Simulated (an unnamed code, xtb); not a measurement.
One start, two levels: H4O3Si3, drawn as O=[Si]1O[SiH2][SiH2]O1.

```xyz
10

O     -1.1582     1.1659    -0.5268
Si    -1.6871     0.1641     0.7834
O     -0.5184    -1.0029     1.3054
Si     0.9493    -0.9048     0.3804
Si     0.4558     0.7682    -1.0328
O     -3.1064     0.3021     1.4424
H      2.0785    -0.5419     1.2489
H      1.1782    -2.1593    -0.3513
H      0.4540     0.2955    -2.4249
H      1.3544     1.9129    -0.8247
```
Charge 0, spin multiplicity 1.

With GFN2-xTB in xtb 6.7.1 the first stationary point (minimum) lies 1.17 eV below the start; the intended bonds are there; point group C2v.

**Question.** What does PBE0/def2-TZVP, restricted as run in the unnamed code give from the same start?

**Answer.** The same connectivity: the first stationary point (minimum) lies 0.83 eV below the start; the intended bonds are there; point group C2v.
Bond lengths (Å): O1–Si2 1.622, O1–Si5 1.680, Si2–O3 1.622, Si2–O6 1.506, O3–Si4 1.680, Si4–Si5 2.361, Si4–H7 1.483, Si4–H8 1.483, Si5–H9 1.483, Si5–H10 1.483; angles (°): Si2–O1–Si5 123.2, O1–Si2–O3 105.8, O1–Si2–O6 127.1, O3–Si2–O6 127.1, Si2–O3–Si4 123.2, O3–Si4–Si5 93.9, O3–Si4–H7 109.1, O3–Si4–H8 109.1, Si5–Si4–H7 116.9, Si5–Si4–H8 116.8, H7–Si4–H8 109.6, O1–Si5–Si4 93.9, O1–Si5–H9 109.1, O1–Si5–H10 109.1 (the first ones only). PBE0: Another start of this set ends 0.45 eV lower at this level (bonds 1 H–O, 3 H–Si, 5 O–Si, 1 Si–Si; C1). Bonds are judged by distance (1.2 times the sum of covalent radii, 1.32 for bridging hydrogen, 1.5 where pieces are held stiffly; atoms across a flat four-ring of two O, N, S or halogen bridges, and doubly bridged s-block atoms, are not joined).
